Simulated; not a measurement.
Consider the formal exchange of groups at the Si–F bond: `CC[SiH2]F` + `[AlH3]` → `CC[SiH2][AlH2]` + H–F.

Program: an electronic-structure code. Geometries: PBE0-D4/def2-TZVP. ΔE: electronic, gas phase. CCSD(T)/CBS adds triple-zeta CCSD(T) − MP2 to the extrapolated MP2 energy (def2 sets, frozen cores). This one scheme is used for every species. Functionals use def2-TZVPP. B3LYP here is the variant with VWN-RPA as its local correlation; programs differ in this. One conformer a species, not always the lowest.

(1) Is it downhill or uphill in electronic energy at CCSD(T)/CBS, and by how much? (Best estimate.)

(2) What do these levels give: PBE-D4, ωB97M-V, B3LYP, SCS-MP2/def2-TZVPP, HF/def2-QZVPP, MP2/def2-QZVPP? (Best estimate.)

Largest T1 diagnostic among the species: 0.011.

## Answers

(1) The calculation gave: Uphill: ΔE = +133.2 kJ/mol.

(2) The calculation gave: PBE-D4 112.0, ωB97M-V 144.3, B3LYP 145.8, SCS-MP2/def2-TZVPP 146.8, HF/def2-QZVPP 171.3, MP2/def2-QZVPP 140.7 kJ/mol.

The D4 term adds −6.9 kJ/mol with B3LYP and −4.0 kJ/mol with PBE0; it sums over pairs of atoms, weighted by their polarisabilities, and B3LYP, whose exchange is more repulsive, gets the larger term. From PBE to PBE0 (25 % exact exchange), in def2-TZVPP and without D4, ΔE moves by +5.3 kJ/mol. In def2-TZVPP, CCSD(T) changes the Hartree–Fock value by −35.6 kJ/mol (the triples alone add −4.7 kJ/mol) and MP2 changes it by −28.9 kJ/mol.

Wall-clock times of runs on species here (2 to 13 atoms): B97M-V/def2-TZVPP single point (3 runs), 0.45 to 8.5 s each on 2 threads; MP2/def2-QZVPP single point, 26 s on 4 threads. They ran on AMD EPYC 7R13 or Arm Neoverse V1 (where recorded). Some hosts were shared with other jobs. The program was a development build.
